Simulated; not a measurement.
Results of a calculation; reference values are marked as such.
Q: The table gives one normalised radial function P(r) = r R(r) of Po1.5+ in [Hg] 6p(up 2.5, down 0) (r in bohr). Level of theory: scalar-relativistic Kohn-Sham, r2SCAN, spin-polarised, spherical densities, finite nucleus; meta-GGA in the generalised Kohn-Sham scheme; Fermi nuclear charge, rms radius 5.5628 fm (a radial shooting solver on a logarithmic mesh with Libxc functionals).

r,P
0.002004,0.0001
0.003162,0.0003
0.004949,0.0009
0.007809,0.0032
0.01222,0.0100
0.01928,0.0303
0.03042,0.0835
0.04762,0.1916
0.07513,0.3358
0.1185,0.3331
0.1855,-0.0575
0.2927,-0.5294
0.4582,-0.1770
0.7229,0.7739
1.141,1.0053
1.785,0.5112
2.816,0.1155
4.444,0.0088
6.955,0.0001

Which n and l does it have? It may be an empty orbital.

A: n = 5, l = 2: the number of nodes gives n - l - 1 = 2, the rise at small r (about r^(l+1), flatter next to the nucleus through relativity) gives l, and the extent must fit the shell. The curve is that of 5d up; the table hardly tells the two spins apart. 5d up: eigenvalue -47.424 eV, 2 radial nodes at r = 0.177, 0.500 bohr, <r> = 1.18 bohr, 90 % of the charge inside 1.76 bohr.

Cost: the calculation behind this took 0.2 s (wall time) on one thread (processor not recorded).
